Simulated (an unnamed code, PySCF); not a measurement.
Gas-phase reaction R1 → P1 + P2, each structure at its B3LYP-D3(BJ)/def2-TZVP stationary point, reached from a drawn start (curvature not checked).
R1, ClH5OSi (SMILES O.[SiH3]Cl) (charge 0, multiplicity 1):
| atom | x (Å) | y (Å) | z (Å) |
|---|---|---|---|
| Si | -0.0249 | -0.0500 | 1.0455 |
| Cl | 0.0818 | -0.1310 | 3.1292 |
| H | 1.3705 | -0.0371 | 0.5716 |
| H | -0.7390 | 1.1951 | 0.7201 |
| H | -0.7494 | -1.2595 | 0.6240 |
| O | -0.2410 | 0.0672 | -1.7451 |
| H | 0.1152 | 0.8738 | -2.1331 |
| H | 0.1868 | -0.6585 | -2.2123 |
P1: HCl (SMILES Cl), charge 0, multiplicity 1.
P2: H4OSi (SMILES O[SiH3]), charge 0, multiplicity 1.

P less R. No zero-point or thermal terms. One arrangement of each flexible species, with no search for the lowest. No counterpoise correction.

Frozen-core correlation throughout. CBS: X⁻³ extrapolation of the correlation energy, Hartree–Fock from the larger set.

Codes used: the unnamed code with Gaussian orbitals; PySCF for the D3/D4 terms. Each number belongs to the level named beside it.

PBE/def2-TZVPPD gives 7.28 kcal/mol for the reaction energy.

How do the other levels lie against it? Give each less PBE: PBE-D3(BJ)/def2-TZVPPD, r2SCAN/def2-TZVPPD, B3LYP/def2-TZVPPD, wB97M-V/def2-TZVPPD, B2PLYP/def2-TZVPPD, MP2/CBS(aug-cc-pV(T+d)Z, aug-cc-pV(Q+d)Z), MP2/CBS(aug-cc-pV(T+d)Z, aug-cc-pV(Q+d)Z) + ΔCCSD(T)/aug-cc-pV(T+d)Z.

PBE-D3(BJ)/def2-TZVPPD 1.16; r2SCAN/def2-TZVPPD -0.50; B3LYP/def2-TZVPPD -3.00; wB97M-V/def2-TZVPPD -0.19; B2PLYP/def2-TZVPPD -2.23; MP2/CBS(aug-cc-pV(T+d)Z, aug-cc-pV(Q+d)Z) -0.21; MP2/CBS(aug-cc-pV(T+d)Z, aug-cc-pV(Q+d)Z) + ΔCCSD(T)/aug-cc-pV(T+d)Z -0.88 kcal/mol. 1 of 7 lie above PBE; the widest gap is to B3LYP/def2-TZVPPD.
